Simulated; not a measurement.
Reactions of H7OPSi2, SMILES `OP([SiH3])[SiH3]`.

Gas-phase electronic energies from the program, PBE0-D4/def2-TZVP geometries. CBS: MP2 limit from def2 TZ/QZ plus the TZ coupled-cluster correction, frozen cores. This one scheme is used for every species. Each species was taken in one conformer, which may not be the lowest.

(1) Order these by ΔE at CCSD(T)/CBS, lowest first. (Best estimate.)
A. `OP([SiH3])[SiH3]` + `[SiH3]S[SiH2]S` → `[SiH3]S[SiH2]S[SiH3]` + `OP[SiH3]`
B. `OP([SiH3])[SiH3]` → `O[SiH]([SiH3])P`
C. `OP([SiH3])[SiH3]` + H₂ → `[SiH3]P[SiH3]` + H₂O
D. `OP([SiH3])[SiH3]` → `O[SiH2]P[SiH3]`
E. `OP([SiH3])[SiH3]` + `C1NCS1` → `[SiH3]C1NCS1` + `OP[SiH3]`
F. `OP([SiH3])[SiH3]` + H₂ → `OP[SiH3]` + SiH₄
G. `OP([SiH3])[SiH3]` + `C=[C]([AlH2])SC` → `O[P]([AlH2])[SiH3]` + `C=C([SiH3])SC`
H. `OP([SiH3])[SiH3]` + `[AlH3]` → `O[P]([AlH2])[SiH3]` + SiH₄

Largest T1 diagnostic: 0.014, for `O[P]([AlH2])[SiH3]`.

Results:

(1) D (-130.0 kJ/mol), B (-99.4 kJ/mol), C (-63.2 kJ/mol), A (-51.8 kJ/mol), H (-30.8 kJ/mol), G (-13.8 kJ/mol), F (-1.4 kJ/mol), E (+28.7 kJ/mol).

Wall times of runs on species here: PBE0-D4/def2-TZVP vibrational analysis (10 runs), 0.15 s to 3.7 min each. They ran on 2 to 4 threads of various Arm Neoverse and Intel Xeon processors (where recorded). Some shared hosts; development build.
